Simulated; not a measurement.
A made-up structure of C2HMgO, doublet:

```
atom    x (Å)    y (Å)    z (Å)
  O1   1.5832  -2.0733   1.8441
  C2   0.9315  -1.2197   1.0850
  C3   0.2174  -0.2844   0.2534
 Mg4  -0.8969   1.1745  -1.0447
  H5  -1.8352   2.4029  -2.1377
```

It is relaxed with PBE-D4/def2-SVP and then PBE0-D4/def2-TZVP. Atoms count as bonded within 1.22 times the sum of their covalent radii (H–H: 0.88 Å). The end point is not checked to be a true minimum.

Problem. Does its bonding change? (Judge from chemistry; the calculation decides.)

Solution. By the calculation: No: no bond forms or breaks.

Where it ends: The first stage lowers the energy by 1.41 eV in 5 steps. It ends as C₂HMgO ([O][C][C][MgH]):
| atom | x (Å) | y (Å) | z (Å) |
| --- | --- | --- | --- |
| O1 | 1.4136 | -1.8511 | 1.6466 |
| C2 | 0.8317 | -1.0890 | 0.9687 |
| C3 | 0.1941 | -0.2541 | 0.2261 |
| Mg4 | -0.8008 | 1.0486 | -0.9328 |
| H5 | -1.6385 | 2.1455 | -1.9086 |

Labels in which every atom is bracketed show which atoms are joined, not bond orders.

For scale, one of the runs: PBE0-D4/def2-TZVP relaxation, 131 basis functions, launched by `dft run in.yaml --threads 2 --pin off --events-out ev --progress --plain --max-ram 4352MiB`. The run took about 2.5 min on 2 CPU threads of an Intel Xeon 6975P-C (shared host).
